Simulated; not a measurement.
The numbers below are computed, except where a source is named.
Species: neutral moscovium. Configuration: [Rn] 5f14 6d10 7p5 (a chosen configuration; the ground configuration is not known).

Level of theory: scalar-relativistic Kohn-Sham, LDA (Slater exchange, Perdew-Wang correlation), spin-polarised, spherical densities, finite nucleus; open shells are filled with parallel spins first (spin-orbit coupling, left out, can overturn this in heavy ions); Fermi nuclear charge, rms radius 6.1 fm (estimated from 0.836 A^(1/3) + 0.57 fm) (a radial shooting solver on a logarithmic mesh with Libxc functionals).

Energy parts (eV):
| part | energy |
|---|---|
| total | -1371494.43 |
| kinetic | 1860143.15 |
| electron-nucleus | -3695295.66 |
| Hartree | 482563.86 |
| exchange-correlation | -18905.78 |

Orbitals (lengths in bohr, moments of r in powers of bohr; <r^-3> diverges for s and p1/2; r(90%) holds 90 % of the orbital's charge):
1s up: occ. 1; eigenvalue (eV) -206707.3; <1/r> 201.0; <r^2> 0.0001277; r(90%) 0.0179
1s down: occ. 1; eigenvalue (eV) -206707.3; <1/r> 201.0; <r^2> 0.0001277; r(90%) 0.0179
2s up: occ. 1; eigenvalue (eV) -42667.21; <1/r> 47.43; <r^2> 0.001849; r(90%) 0.0621
2s down: occ. 1; eigenvalue (eV) -42667.20; <1/r> 47.43; <r^2> 0.001849; r(90%) 0.0621
2p up: occ. 3; eigenvalue (eV) -31418.02; <1/r> 32.56; <r^2> 0.001989; <r^-3> 132300; r(90%) 0.0662
2p down: occ. 3; eigenvalue (eV) -31418.01; <1/r> 32.56; <r^2> 0.001989; <r^-3> 132300; r(90%) 0.0662
3s up: occ. 1; eigenvalue (eV) -11519.54; <1/r> 16.75; <r^2> 0.01211; r(90%) 0.152
3s down: occ. 1; eigenvalue (eV) -11519.53; <1/r> 16.75; <r^2> 0.01211; r(90%) 0.152
3p up: occ. 3; eigenvalue (eV) -8530.796; <1/r> 12.76; <r^2> 0.01491; <r^-3> 35230; r(90%) 0.170
3p down: occ. 3; eigenvalue (eV) -8530.790; <1/r> 12.76; <r^2> 0.01491; <r^-3> 35230; r(90%) 0.170
3d up: occ. 5; eigenvalue (eV) -6816.407; <1/r> 11.41; <r^2> 0.01282; <r^-3> 2963; r(90%) 0.162
3d down: occ. 5; eigenvalue (eV) -6816.402; <1/r> 11.41; <r^2> 0.01282; <r^-3> 2963; r(90%) 0.162
4s up: occ. 1; eigenvalue (eV) -3342.741; <1/r> 7.302; <r^2> 0.05404; r(90%) 0.313
4s down: occ. 1; eigenvalue (eV) -3342.733; <1/r> 7.302; <r^2> 0.05404; r(90%) 0.313
4p up: occ. 3; eigenvalue (eV) -2376.898; <1/r> 5.819; <r^2> 0.06984; <r^-3> 10350; r(90%) 0.357
4p down: occ. 3; eigenvalue (eV) -2376.889; <1/r> 5.819; <r^2> 0.06984; <r^-3> 10350; r(90%) 0.357
4d up: occ. 5; eigenvalue (eV) -1725.955; <1/r> 5.187; <r^2> 0.07545; <r^-3> 823.7; r(90%) 0.377
4d down: occ. 5; eigenvalue (eV) -1725.947; <1/r> 5.187; <r^2> 0.07545; <r^-3> 823.7; r(90%) 0.377
4f up: occ. 7; eigenvalue (eV) -1135.070; <1/r> 4.817; <r^2> 0.06768; <r^-3> 193.4; r(90%) 0.368
4f down: occ. 7; eigenvalue (eV) -1135.062; <1/r> 4.817; <r^2> 0.06768; <r^-3> 193.4; r(90%) 0.368
5s up: occ. 1; eigenvalue (eV) -898.7159; <1/r> 3.476; <r^2> 0.2059; r(90%) 0.603
5s down: occ. 1; eigenvalue (eV) -898.7023; <1/r> 3.476; <r^2> 0.2059; r(90%) 0.603
5p up: occ. 3; eigenvalue (eV) -573.8803; <1/r> 2.800; <r^2> 0.2809; <r^-3> 3035; r(90%) 0.707
5p down: occ. 3; eigenvalue (eV) -573.8660; <1/r> 2.800; <r^2> 0.2809; <r^-3> 3035; r(90%) 0.707
5d up: occ. 5; eigenvalue (eV) -334.0340; <1/r> 2.395; <r^2> 0.3579; <r^-3> 215.2; r(90%) 0.808
5d down: occ. 5; eigenvalue (eV) -334.0164; <1/r> 2.395; <r^2> 0.3578; <r^-3> 215.2; r(90%) 0.808
5f up: occ. 7; eigenvalue (eV) -116.5023; <1/r> 1.974; <r^2> 0.4973; <r^-3> 38.26; r(90%) 0.980
5f down: occ. 7; eigenvalue (eV) -116.4792; <1/r> 1.974; <r^2> 0.4972; <r^-3> 38.27; r(90%) 0.980
6s up: occ. 1; eigenvalue (eV) -181.3396; <1/r> 1.607; <r^2> 0.8246; r(90%) 1.21
6s down: occ. 1; eigenvalue (eV) -181.3045; <1/r> 1.607; <r^2> 0.8246; r(90%) 1.21
6p up: occ. 3; eigenvalue (eV) -90.4767; <1/r> 1.234; <r^2> 1.289; <r^-3> 657.6; r(90%) 1.52
6p down: occ. 3; eigenvalue (eV) -90.4332; <1/r> 1.234; <r^2> 1.288; <r^-3> 657.8; r(90%) 1.52
6d up: occ. 5; eigenvalue (eV) -25.7846; <1/r> 0.8929; <r^2> 2.393; <r^-3> 30.78; r(90%) 2.13
6d down: occ. 5; eigenvalue (eV) -25.6490; <1/r> 0.8953; <r^2> 2.378; <r^-3> 30.96; r(90%) 2.12
7p up: occ. 3; eigenvalue (eV) -6.1120; <1/r> 0.4170; <r^2> 10.34; <r^-3> 65.48; r(90%) 4.46
7p down: occ. 2; eigenvalue (eV) -5.6784; <1/r> 0.4146; <r^2> 10.55; <r^-3> 64.88; r(90%) 4.52

The highest occupied level is 7p down at -5.678 eV. The electron density at the nucleus is 5.356e+07 e/bohr^3 (large components only). The spin density at the nucleus is -1.035 e/bohr^3 (1s -1.565, 2s 0.735, 3s 0.370, 4s -0.003, 5s 0.063, 6s -0.635). Summed over all electrons, <r^2> = 100.5 bohr^2, which gives a Langevin (diamagnetic) susceptibility term of -79.6 x 10^-6 cm^3/mol.

The run behind this took 0.34 s of wall time on one thread (processor not recorded).
